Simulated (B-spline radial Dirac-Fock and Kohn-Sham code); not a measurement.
## EELS cross sections of the Fm P1 edge

System: atomic fermium in the configuration 1s2 2s2 2p6 3s2 3p6 3d10 4s2 4p6 4d10 4f14 5s2 5p6 5d10 5f12 6s2 6p6 7s2. The computed values come from a radial finite-basis atomic code: the first Born approximation with generalised oscillator strengths from a Dirac-Hartree-Slater potential (longitudinal and transverse terms; continuum final states only, so no white lines or fine structure). The edge is taken at 64.30 eV (orbital energy of the model).

Generalised oscillator strength df/dE of the whole subshell in 10⁻³ per eV, against momentum transfer:

```csv
q (1/a₀),3 eV above,80 eV above,100 eV above,125 eV above
0.0400,3.95,0.535,0.430,0.349
0.0527,3.99,0.536,0.430,0.349
0.0695,4.06,0.538,0.431,0.350
0.0916,4.19,0.541,0.433,0.351
0.121,4.42,0.547,0.437,0.352
0.159,4.80,0.557,0.442,0.355
0.210,5.46,0.576,0.453,0.361
0.277,6.58,0.609,0.471,0.371
0.365,8.45,0.670,0.505,0.388
0.481,11.5,0.786,0.570,0.422
0.634,16.0,1.02,0.700,0.490
0.836,22.1,1.52,0.978,0.637
1.10,28.0,2.63,1.62,0.980
1.45,29.1,5.17,3.15,1.85
1.91,20.8,10.1,6.62,4.03
2.52,7.46,14.5,11.6,8.20
3.33,0.700,8.83,10.1,9.38
4.39,0.0520,1.88,3.03,3.65
5.78,0.00712,0.219,0.410,0.656
7.62,0.0114,0.0185,0.0176,0.0163
10.0,0.00158,0.0128,0.0189,0.0275
13.2,3.36e-05,0.000323,0.000726,0.00145
17.5,8.40e-05,0.000155,0.000181,0.000214
23.0,1.52e-05,7.77e-05,9.33e-05,0.000116
30.3,7.15e-07,1.47e-06,1.71e-06,2.02e-06
40.0,8.58e-07,3.79e-06,4.32e-06,5.00e-06
```

As q goes to zero the values tend to the optical oscillator strength. At 125 eV above the edge the largest value on this grid is at q = 3.33 per a₀; a free electron at rest would take up the loss of 189 eV at q = 3.73 per a₀, where the Bethe ridge forms once the loss is well above the edge energy.
